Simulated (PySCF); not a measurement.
Intended: H$_{5}$AlO$_{2}$Si, singlet, at a GFN2-xTB geometry (such geometries of metal compounds can be far from the true shape), BLYP/6-31G, TDA run with PySCF.

The PySCF input:
```python
from pyscf import gto, scf, dft, tdscf

mol = gto.M(
    atom='''
Al   -0.460103    0.875159    0.823896
H    -1.806423    0.830487    1.479044
O     0.513347    2.145791    1.178671
H     1.060955    2.887040    1.394370
O    -0.106632   -0.398569   -0.208461
Si    0.190798   -1.651893   -1.209139
H    -0.693870   -2.743262   -0.797334
H     1.601999   -2.010003   -1.052689
H    -0.106218   -1.192602   -2.567763
''',
    basis='6-31g',
    charge=0,
    spin=0,
    verbose=4,
)

mf = dft.RKS(mol)
mf.xc = 'blyp'
mf.kernel()
td = mf.TDA()
td.nstate = 5
td.kernel()
td.analyze()
```

What the program printed (banner, timings and long lists left out):

```
PySCF version 2.14.0

[INPUT] verbose = 4
[INPUT] num. atoms = 9
[INPUT] num. electrons = 48
[INPUT] charge = 0
[INPUT] spin (= nelec alpha-beta = 2S) = 0
[INPUT] symmetry False subgroup None
[INPUT] Mole.unit = angstrom
[INPUT] Symbol           X                Y                Z      unit          X                Y                Z       unit  Magmom
[...]
nuclear repulsion = 204.941034959781
number of shells = 34
number of NR pGTOs = 156
number of NR cGTOs = 54
basis = 6-31g
ecp = {}

******** <class 'pyscf.dft.rks.RKS'> ********
method = RKS
initial guess = minao
damping factor = 0
level_shift factor = 0
DIIS = <class 'pyscf.scf.diis.CDIIS'>
diis_start_cycle = 1
diis_space = 8
diis_damp = 0
SCF conv_tol = 1e-09
SCF conv_tol_grad = None
SCF max_cycles = 50
direct_scf = True
direct_scf_tol = 1e-13
XC library pyscf.dft.libxc version 7.1.2
    S. Lehtola, C. Steigemann, M. J. T. Oliveira, and M. A. L. Marques,  SoftwareX 7, 1–5 (2018)
XC functionals = blyp
    A. D. Becke,  Phys. Rev. A 38, 3098 (1988)
    C. Lee, W. Yang, and R. G. Parr,  Phys. Rev. B 37, 785 (1988)
    B. Miehlich, A. Savin, H. Stoll, and H. Preuss,  Chem. Phys. Lett. 157, 200 (1989)
radial grids:
    Treutler-Ahlrichs [JCP 102, 346 (1995); DOI:10.1063/1.469408] (M4) radial grids

becke partition: Becke, JCP 88, 2547 (1988); DOI:10.1063/1.454033
pruning grids: <function nwchem_prune>
grids dens level: 3
symmetrized grids: False
atomic radii adjust function: <function treutler_atomic_radii_adjust>
small_rho_cutoff = 0
Set gradient conv threshold to 3.16228e-05
Initial guess from minao.
tot grids = 115568
init E= -685.537060727165
[...]
cycle= 1 E= -684.966424707966  delta_E= 0.571  |g|= 1.34  |ddm|= 2.73
[...]
cycle= 2 E= -682.589146615293  delta_E= 2.38  |g|= 3.43  |ddm|= 4.67
[...]
cycle= 3 E= -685.304632810843  delta_E= -2.72  |g|= 0.177  |ddm|= 4.19
[...]
cycle= 4 E= -685.310053812325  delta_E= -0.00542  |g|= 0.167  |ddm|= 0.49
[...]
cycle= 5 E= -685.315584803355  delta_E= -0.00553  |g|= 0.0717  |ddm|= 0.188
[...]
cycle= 6 E= -685.316760883737  delta_E= -0.00118  |g|= 0.00686  |ddm|= 0.0703
[...]
cycle= 7 E= -685.316775473117  delta_E= -1.46e-05  |g|= 0.00163  |ddm|= 0.0109
[...]
cycle= 8 E= -685.316776133526  delta_E= -6.6e-07  |g|= 0.000325  |ddm|= 0.00195
[...]
cycle= 9 E= -685.316776163693  delta_E= -3.02e-08  |g|= 7.11e-05  |ddm|= 0.000443
[...]
cycle= 10 E= -685.316776164734  delta_E= -1.04e-09  |g|= 4.89e-06  |ddm|= 6.69e-05
[...]
cycle= 11 E= -685.316776164745  delta_E= -1.16e-11  |g|= 9.61e-07  |ddm|= 1.17e-05
[...]
Extra cycle  E= -685.316776164747  delta_E= -1.82e-12  |g|= 7.98e-07  |ddm|= 3.79e-06
converged SCF energy = -685.316776164747
<class 'pyscf.tdscf.rks.TDA'> does not have attributes  nstate

******** <class 'pyscf.tdscf.rks.TDA'> for <class 'pyscf.dft.rks.RKS'> ********
nstates = 3 singlet
deg_eia_thresh = 1.000e-03
wfnsym = None
conv_tol = 1e-05
eigh lindep = 1e-12
eigh level_shift = 0
eigh max_cycle = 100

Excitation energies (eV)
[6.07295359 6.18990598 6.30561407]

** Singlet excitation energies and oscillator strengths **
Excited State   1:      6.07295 eV    204.16 nm  f=0.0040
      24 -> 25       -0.25462
      24 -> 26        0.65037
Excited State   2:      6.18991 eV    200.30 nm  f=0.0105
      22 -> 25       -0.12341
      23 -> 26       -0.18390
      24 -> 25        0.61822
      24 -> 26        0.24504
Excited State   3:      6.30561 eV    196.63 nm  f=0.0003
      23 -> 25       -0.66061
      23 -> 26       -0.23072

** Transition electric dipole moments (AU) **
state          X           Y           Z        Dip. S.      Osc.
  1         0.0075     -0.1053      0.1267      0.0272      0.0040
  2         0.2113      0.1496     -0.0437      0.0689      0.0105
  3        -0.0054      0.0359     -0.0254      0.0020      0.0003

** Transition velocity dipole moments (imaginary part, AU) **
state          X           Y           Z        Dip. S.      Osc.
  1         0.0027     -0.0202      0.0248      0.0010      0.0031
  2         0.0744      0.0623     -0.0025      0.0094      0.0276
  3        -0.0101      0.0161     -0.0202      0.0008      0.0022

** Transition magnetic dipole moments (imaginary part, AU) **
state          X           Y           Z
  1        -0.1275     -0.2274     -0.0226
  2         0.0841     -0.1641      0.2216
  3         0.0079      0.1617      0.0722
```

### Question
Why isn't this the intended calculation, and what should change?

### Answer
td.nstate is no attribute, so the default of three states ran. The run ends without an error and gives excitation energies of 6.07, 6.19, 6.31 eV, where the correct input gives 6.07, 6.19, 6.31, 6.41, 6.52 eV. Mend: td.nstates.
```diff
 td = mf.TDA()
-td.nstate = 5
+td.nstates = 5
 td.kernel()
```
